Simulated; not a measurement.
A set of 12 reactions (redistribution), with CCSD(T)/CBS values in kJ/mol:

```csv
reaction,ΔE
`[SiH3]S[SiH2]S[SiH3]` + `BO[SiH2]S` → `BO[SiH2]S[SiH3]` + `[SiH3]S[SiH2]S`,7.3
`C=C[SiH](O)[SiH](O)O` + `O[SiH2]C[SiH](O)Cl` → `C=C[Si@H](O)[Si@@H](O)Cl` + `O[SiH2]C[SiH](O)O`,3.8
`F[SiH2]C1=C[SiH2]1` + `O[SiH](F)CCl` → `O[SiH](F)[SiH2]F` + `ClCC1=C[SiH2]1`,75.9
`CC[Si]CC` + `N[Si]N` → 2 `CC[Si]N`,-29.1
`CO[Si](C)(N)Br` + `COB(C)F` → `CO[Si](C)(N)F` + `COB(C)Br`,3.5
`O[SiH](F)[TeH]` + `SC1O[SiH2]1` → `[TeH]C1O[SiH2]1` + `O[SiH](F)S`,-18.7
`OB(F)O[SiH3]` + `[CH3][W]([NH2])(=[O])=[S]` → `NB(O)O[SiH3]` + `[CH3][W](=[O])([F])=[S]`,14.2
`[SiH3][CH2][AlH][CH2]Cl` + `OBCl` → `Cl[CH2][AlH][Cl]` + `OBC[SiH3]`,-74.2
`[BH2][Zn][OH]` + `[SiH3][NH][AlH][Cl]` → `B[NH][AlH][Cl]` + `[OH][Zn][SiH3]`,-117.0
`C[N]=[Mo]([CH3])([OH])=[N]C` + `COB(N)F` → `C[N]=[Mo]([OH])(=[N]C)[O]C` + `CB(N)F`,16.7
`[SiH]Br` + `CC(C)[O][AlH2]` → `CC(C)O[SiH]` + `[AlH2][Br]`,-41.7
`[SiH]Br` + `[F][SnH]([F])[I]` → `F[Si]Br` + `[F][SnH2][I]`,-128.0
```

Program: an electronic-structure code. Geometries: PBE0-D4/def2-TZVP. ΔE: electronic, gas phase. CCSD(T)/CBS adds triple-zeta CCSD(T) − MP2 to the extrapolated MP2 energy (def2 sets, frozen cores). This one scheme is used for every species. Functionals use def2-TZVPP. B3LYP here is the variant with VWN-RPA as its local correlation; programs differ in this. Elements past krypton have def2 core potentials. For Br, I, Mo, Sn, Te, W outer-core shells are correlated without core-valence functions, which leaves a few kJ/mol of doubt a bond. Scalar relativity is left out up to krypton. Each species was taken in one conformer, which may not be the lowest. Close contacts that the SMILES don't draw, and that count in the energies: Cl···Al 2.48 Å in `[SiH3][CH2][AlH][CH2]Cl`; Al···Cl 2.46 Å in `Cl[CH2][AlH][Cl]`; H···Al 1.99 Å in `B[NH][AlH][Cl]`.

(1) Give the mean, mean absolute and largest difference (level minus CCSD(T)/CBS, kJ/mol) for: r2SCAN-D4, PBE0-D4, B3LYP-D4, ωB97X-V, ωB97M-V, B2PLYP, r2SCAN, PBE0, B3LYP, HF/def2-TZVPP, MP2/def2-QZVPP, SCS-MP2/def2-QZVPP, HF/CBS(def2), MP2/CBS(def2). (An estimate is asked.)

The largest T1 diagnostic in the set is 0.023, for `[CH3][W](=[O])([F])=[S]` (customary mark 0.02).

CCSD(T)/CBS is a level of theory with its own doubt, and the functionals carry their triple-zeta basis error, so these figures describe this set and don't rank the functionals.

Results:

(1) The calculation gave: 
```json
{"level": "r2SCAN-D4", "mean": "-3.0", "mean absolute": "5.1", "largest": "-12.7"}
{"level": "PBE0-D4", "mean": "-2.0", "mean absolute": "5.9", "largest": "-14.2"}
{"level": "B3LYP-D4", "mean": "-1.0", "mean absolute": "4.0", "largest": "-9.6"}
{"level": "ωB97X-V", "mean": "-1.1", "mean absolute": "3.4", "largest": "-8.9"}
{"level": "ωB97M-V", "mean": "-0.2", "mean absolute": "3.2", "largest": "-10.0"}
{"level": "B2PLYP", "mean": "-1.6", "mean absolute": "2.9", "largest": "-8.0"}
{"level": "r2SCAN", "mean": "-3.2", "mean absolute": "5.2", "largest": "-12.4"}
{"level": "PBE0", "mean": "-2.9", "mean absolute": "6.3", "largest": "-15.5"}
{"level": "B3LYP", "mean": "-2.5", "mean absolute": "4.6", "largest": "-9.3"}
{"level": "HF/def2-TZVPP", "mean": "2.6", "mean absolute": "6.4", "largest": "23.8"}
{"level": "MP2/def2-QZVPP", "mean": "0.1", "mean absolute": "2.1", "largest": "-5.9"}
{"level": "SCS-MP2/def2-QZVPP", "mean": "0.3", "mean absolute": "1.9", "largest": "10.3"}
{"level": "HF/CBS(def2)", "mean": "2.4", "mean absolute": "6.2", "largest": "24.0"}
{"level": "MP2/CBS(def2)", "mean": "0.1", "mean absolute": "1.8", "largest": "-4.6"}
```

Wall-clock times of runs on species here (3 to 18 atoms): PBE0-D4/def2-TZVPP single point (46 runs), 0.9 to 14 s each on 2 to 4 threads, plus one NVIDIA H100 GPU for 9 of the runs; r2SCAN-D4/def2-TZVPP single point (46 runs), 1.6 to 14 s each on 2 to 4 threads, plus one NVIDIA H100 GPU for 9 of the runs; B97M-V/def2-TZVPP single point (33 runs), 2.3 to 21 s each on 2 to 4 threads, plus one NVIDIA H100 GPU for 2 of the runs; MP2/def2-QZVPP single point (37 runs), 3.6 to 47 s each on 2 to 4 threads, plus one NVIDIA H100 GPU for 10 of the runs; PBE0-D4/def2-TZVP relaxation (46 runs), 6 s to 2.3 min each on 2 to 4 threads, plus one NVIDIA H100 GPU for 10 of the runs; PBE0-D4/def2-TZVP vibrational analysis (30 runs), 11 s to 5.1 min each on 2 to 4 threads. They ran on various AMD EPYC, Arm Neoverse and Intel Xeon processors (where recorded). Some hosts and some GPUs were shared, and the program was a development build.
